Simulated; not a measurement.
Species: Ni6+. Configuration: [Ar] 3d3 4p1 (not the ground configuration). Method: scalar-relativistic Kohn-Sham, LDA (Slater exchange, Perdew-Wang correlation), spin-polarised, spherical densities, finite nucleus; open shells are filled with parallel spins first; Fermi nuclear charge, rms radius 3.7757 fm; computed with a radial shooting solver on a logarithmic mesh with Libxc functionals.

X-ray form factor f0, the Fourier transform of the density (f0(0) = 22):

| sin(theta)/lambda (1/angstrom) | f0 (electrons) |
|---|---|
| 0.05 | 21.804 |
| 0.1 | 21.246 |
| 0.15 | 20.402 |
| 0.2 | 19.370 |
| 0.25 | 18.237 |
| 0.3 | 17.073 |
| 0.4 | 14.799 |
| 0.5 | 12.731 |
| 0.6 | 10.957 |
| 0.8 | 8.422 |
| 1 | 6.991 |
| 1.25 | 5.959 |
| 1.5 | 5.161 |
| 2 | 3.692 |

Timing: the run behind this took 0.12 s of wall time on one thread (processor not recorded).
